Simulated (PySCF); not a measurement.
Finite-field polarisability of Al- (aluminium, charge -1)

[Ne] 3s2 3p2, high-spin 3P determinant. Computed with PySCF 2.14 in dyall-av3z (19s12p3d2f, 84 functions), with scalar relativity by spin-free X2C-1e. Frozen: [Ne]. Energy changes in a uniform field (μhartree):

| axis | F (au) | HF | MP2 | CCSD | CCSD(T) |
| --- | --- | --- | --- | --- | --- |
| x | 0.0011 | -94.844 | -84.385 | -91.393 | -91.905 |
| x | 0.0022 | -379.381 | -337.805 | -365.579 | -367.613 |
| y | 0.00068 | -99.693 | -87.967 | -93.382 | -93.814 |
| y | 0.00136 | -403.733 | -351.073 | -375.294 | -376.600 |

By symmetry the remaining axis equals y.

Question: Derive α along x at CCSD(T) from the two fields.

Answer: With ΔE = −αF²/2 − γF⁴/24, α = −(16 ΔE(F) − ΔE(2F))/(6F²) = 151.9 bohr³.

Question: And the mean polarisability at each level?

Answer: The components xx, yy, zz at CCSD(T) are 151.9, 405.3, 405.3, the third axis being equal by symmetry to one of the two computed. Means: HF 338.5, MP2 300.3, CCSD 319.2, CCSD(T) 320.8 bohr³.

The polarisability of an anion needs two sets of diffuse s and p functions; this basis lacks them, so these values show the method and not the converged property.
